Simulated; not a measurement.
Isomers of C$_{8}$H$_{14}$NiO$_{6}$ (triplet), relaxed with PBE-D4/def2-SVP; total energies from the program at RPA@PBE/def2-TZVP.

| isomer | description | energy (Eh) |
| --- | --- | --- |
| A | cis-Ni(MeOH)2(malonaldehydate)2 (C8H14NiO6) | -2272.25723 |
| B | trans-Ni(MeOH)2(malonaldehydate)2 (C₈H₁₄NiO₆) | -2272.25891 |

Correlated methods freeze 19 core orbitals; core or outer-core shells of Ni are correlated, in sets that lack core-valence functions.

Q: Work out the relative energies (1 Eh = 2625.5 kJ/mol) and the Boltzmann populations at 1200 K from electronic energies alone (R = 8.314 J/mol/K).

A: ΔE: A 4.4, B 0.0 kJ/mol. RT = 9.98 kJ/mol. Factors exp(−ΔE/RT): A 0.643, B 1; sum 1.643. Populations: A 39.1 %, B 60.9 %. Zero-point energy, vibrational entropy and symmetry numbers are left out and can shift these; an error of 4 kJ/mol changes a ratio by a factor of 1.5. Over the other density-functional and correlated levels in def2 sets, the gap between B and A ranges from -4 to 6 kJ/mol.

Cost: of two timed runs behind this (inputs of 29 atoms), the shorter took 9 s of wall time and the longer 9.5 s, on one NVIDIA H100 GPU, with 2 threads of AMD EPYC 7R13. The hosts and some GPUs were shared, so the times are rough. The program was a development build.
